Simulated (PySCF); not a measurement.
Positional isomers: styrene silyl+vinyl. Isolated molecules, 0 K electronic values unless said otherwise. One relaxed conformer stands for each flexible species; it need not be the lowest. Strings in code marks are SMILES.

Level of theory: B3LYP-D3(BJ)/def2-TZVP // B3LYP-D3(BJ)/def2-SVP in PySCF. All candidates: neutral, multiplicity 1. B3LYP has the VWN-RPA correlation part, as in Gaussian. Excitations are Tamm–Dancoff values on a coarser integration grid. The basis has no diffuse functions, so Rydberg states are missing or too high.

| Property | Result |
|---|---|
| S1 excitation (TDA) | 4.46 eV |
| brightest of the four lowest singlets (TDA) | 4.46 eV |
| LUMO | -1.79 eV |

Q: Say which member has these values.
A) `C=CC(=C)c1ccc([SiH3])cc1` (C–C–C–C torsion -170°, C–C–C–C torsion -127°)
B) `C=CC(=C)c1cccc([SiH3])c1` (C–C–C–C torsion 171°, C–C–C–C torsion 126°)
C) `C=C/C=C(/[SiH3])c1ccccc1` (C–C–C–C torsion -180°, Si–C–C–C torsion -89°)
D) `C=C/C([SiH3])=C\c1ccccc1` (C–C–C–Si torsion -18°, C–C–C–C torsion 148°)

A: D, `C=C/C([SiH3])=C\c1ccccc1` (C–C–C–Si torsion -18°, C–C–C–C torsion 148°). The others give `C=CC(=C)c1cccc([SiH3])c1` (C–C–C–C torsion 171°, C–C–C–C torsion 126°): 4.76 eV, 5.04 eV, -1.32 eV; `C=C/C=C(/[SiH3])c1ccccc1` (C–C–C–C torsion -180°, Si–C–C–C torsion -89°): 4.49 eV, 5.27 eV, -1.51 eV; `C=CC(=C)c1ccc([SiH3])cc1` (C–C–C–C torsion -170°, C–C–C–C torsion -127°): 4.78 eV, 5.00 eV, -1.40 eV
